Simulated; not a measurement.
`[NH2][AlH][O]CF` + `[SiH3]CC([SiH3])Cl` → `[NH2][AlH][CH]([SiH3])Cl` + `FCOC[SiH3]`  (redistribution)

Isolated molecules relaxed with PBE0-D4/def2-TZVP; ΔE leaves out vibrations. CCSD(T)/CBS is the MP2 limit (def2-TZVPP, def2-QZVPP) plus CCSD(T) − MP2 in def2-TZVPP, frozen cores. One conformer a species, not always the lowest.

| species | CCSD(T)/CBS(def2) energy (Eh) |
| --- | --- |
| `[NH2][AlH][O]CF` | -512.82926 |
| `[SiH3]CC([SiH3])Cl` | -1119.44778 |
| `[NH2][AlH][CH]([SiH3])Cl` | -1087.87590 |
| `FCOC[SiH3]` | -544.32881 |

Q: Work out ΔE.

A: ΔE = (-1087.87590) + (-544.32881) − (-512.82926) − (-1119.44778) = 0.07233 Eh = +189.9 kJ/mol.

Largest T1 diagnostic among the species: 0.012.

From PBE to PBE0 (25 % exact exchange), in def2-TZVPP and without D4, ΔE moves by +7.2 kJ/mol.

Wall-clock times of runs on species here: CCSD(T)/def2-TZVPP single point (4 runs), 3.8 s to 3.9 min each. They ran on 2 to 4 threads of various AMD EPYC, Arm Neoverse and Intel Xeon processors, plus one NVIDIA H100 GPU for one of the runs. Shared hosts and GPUs; development build.
